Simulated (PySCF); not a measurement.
**Frontier orbitals and the lowest excitations**

Species: C₇H₁₅Al.
Atom-mapped SMILES: `[CH3:1][CH2:2][CH2:3][Al:4]1[CH2:5][CH2:6][CH2:7][CH2:8]1` (hydrogens: H9, H10, H11 on C1; H12, H13 on C2; H14, H15 on C3; H16, H17 on C5; H18, H19 on C6; H20, H21 on C7; H22, H23 on C8)

Structure used (PBE0-D3(BJ)/def2-SVP), in Å, numbered top down from 1:
```
atom  x, y, z in Å
C1    -2.7910   -1.2463    0.4365
C2    -2.8144    0.2285    0.0636
C3    -1.7484    0.6028   -0.9690
Al4    0.1283    0.3544   -0.4254
C5     0.9753   -0.0315    1.3154
C6     2.4415    0.3245    1.0044
C7     2.8157   -0.0756   -0.4329
C8     1.8091    0.4972   -1.4492
H9    -3.5739   -1.4994    1.1678
H10   -2.9458   -1.8836   -0.4499
H11   -1.8223   -1.5312    0.8838
H12   -3.8211    0.4874   -0.3117
H13   -2.6774    0.8322    0.9783
H14   -1.8521    1.6654   -1.2639
H15   -1.9158    0.0426   -1.9093
H16    0.8874   -1.1141    1.5345
H17    0.5893    0.4866    2.2077
H18    2.5792    1.4175    1.1063
H19    3.1462   -0.1335    1.7208
H20    2.8073   -1.1800   -0.4972
H21    3.8545    0.2288   -0.6520
H22    1.8638   -0.0015   -2.4299
H23    2.0315    1.5652   -1.6426
```

Computed, not measured: TDDFT CAM-B3LYP/def2-SVPD, vertical, gas phase, core orbitals frozen in the response in PySCF.

Frontier orbitals with the atoms that hold most of them (Löwdin shares over 4%, at most four atoms; ? is withheld):

```
orbital  ε (eV)                             atoms
 HOMO-3  -10.29      C6 19%, C7 19%, C8 9%, C5 9%
 HOMO-2  -10.10  C6 18%, C7 17%, H18 10%, H20 10%
 HOMO-1   -8.40                                 ?
   HOMO       ?                                 ?
   LUMO    0.46      Al4 51%, C3 9%, C5 8%, C8 8%
 LUMO+1    0.52             Al4 55%, C3 5%, C8 5%
 LUMO+2    1.59     C1 16%, C2 11%, H9 7%, H12 7%
```

Task: Give the leading atoms of the HOMO.

Result: C5 (bonded to Al, C and 2 H) 27%; C8 (bonded to Al, C and 2 H) 26%; Al4 (bonded to 3 C) 18%; C6 (bonded to 2 C and 2 H) 5%. By element: carbon 58% or more, aluminium 18%.

Task: Which atoms hold the HOMO-1, and with what shares?

Result: C3 (bonded to Al, C and 2 H) 28%; Al4 (bonded to 3 C) 16%; C8 (bonded to Al, C and 2 H) 10%; C5 (bonded to Al, C and 2 H) 9%. By element: carbon 47% or more, aluminium 16%.

Task: What is the HOMO energy, and the HOMO–LUMO gap?

Result: ε(HOMO) = -8.13 eV; the gap is 8.59 eV (0.3157 hartree).

Task: How does S1 compare with the orbital gap of 8.59 eV?

Result: S1 is at 5.02 eV (f = 0.0001), 3.57 eV below the gap, made of HOMO→LUMO (78%), HOMO→LUMO+1 (20%). 

Task: Give energy, strength and leading configuration of S1, S2, S3 and S4, and follow the Löwdin shares of the leading atoms from the occupied to the empty orbital.

Result: 
- S1 (5.02 eV, f 0.0001), HOMO→LUMO (78%): C5 27% → 8%, C8 26% → 8%, Al4 18% → 51%, C3 at most 6% → 9%
- S2 (5.33 eV, f 0.0001), HOMO-1→LUMO (79%): C3 28% → 9%, Al4 16% → 51%
- S3 (5.98 eV, f 0.021), HOMO→LUMO+1 (72%): C5 27% → at most 4%, C8 26% → 5%, Al4 18% → 55%, C3 at most 6% → 5%
- S4 (6.28 eV, f 0.084), HOMO-1→LUMO+1 (74%): C3 28% → 5%, Al4 16% → 55%

Löwdin shares depend on the basis, the more so with diffuse functions.

One conformer stands for the species.

The TDDFT CAM-B3LYP/def2-SVPD run behind this (23 atoms in its input) took 5.2 min of wall time on one thread of Arm Neoverse V1, with a peak memory of 1.6 GiB. The host was shared with other jobs, which can slow a run.
